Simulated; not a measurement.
Reactions of ClH4InOSSi, SMILES `[SiH3][O][In]([SH])[Cl]`.

Gas-phase electronic energies from the program, PBE0-D4/def2-TZVP geometries. CCSD(T)/CBS is the MP2 limit (def2-TZVPP, def2-QZVPP) plus CCSD(T) − MP2 in def2-TZVPP, frozen cores. This one scheme is used for every species. Functionals use def2-TZVPP. def2 core potentials past Kr. For Br, In outer-core shells are correlated without core-valence functions, which leaves a few kJ/mol of doubt a bond. Scalar relativity is left out up to krypton. Each species was taken in one conformer, which may not be the lowest.

```
                                                                    reaction  PBE0-D4 (kJ/mol)  B2PLYP (kJ/mol)  CCSD(T)/CBS(def2) (kJ/mol)
        `[SiH3][O][In]([SH])[Cl]` + `BN` → `BN[SiH3]` + `[OH][In]([SH])[Cl]`                59               64                          63
           `[SiH3][O][In]([SH])[Cl]` + H₂O → `[OH][In]([SH])[O][SiH3]` + HCl                91               85                          86
           `[SiH3][O][In]([SH])[Cl]` + HBr → `[SiH3][O][In]([SH])[Br]` + HCl               -21              -19                         -22
                 `[SiH3][O][In]([SH])[Cl]` → `[OH][In]([SH])[Cl]` + `[SiH2]`               337              333                         337
          `[SiH3][O][In]([SH])[Cl]` + NH₃ → `[NH2][In]([Cl])[O][SiH3]` + H₂S                85               78                          78
     `[SiH3][O][In]([SH])[Cl]` + `CNC` → `C[N](C)[In]([SH])[Cl]` + `O[SiH3]`                31               35                          30
`[SiH3][O][In]([SH])[Cl]` + `O[SiH3]` → `[SiH3][O][In]([SH])[O][SiH3]` + HCl                77               73                          66
```

Largest T1 diagnostic: 0.016, for `[OH][In]([SH])[O][SiH3]`.

Wall-clock times of runs on species here (2 to 13 atoms): PBE0-D4/def2-TZVPP single point (17 runs), 0.2 to 9.5 s each on 2 to 4 threads, plus one NVIDIA H100 GPU for 2 of the runs; MP2/def2-QZVPP single point (9 runs), 4.3 to 32 s each on 2 to 4 threads, plus one NVIDIA H100 GPU for 4 of the runs. They ran on various AMD EPYC, Arm Neoverse and Intel Xeon processors (where recorded). Some hosts and some GPUs were shared, so the times are rough. The program was a development build.
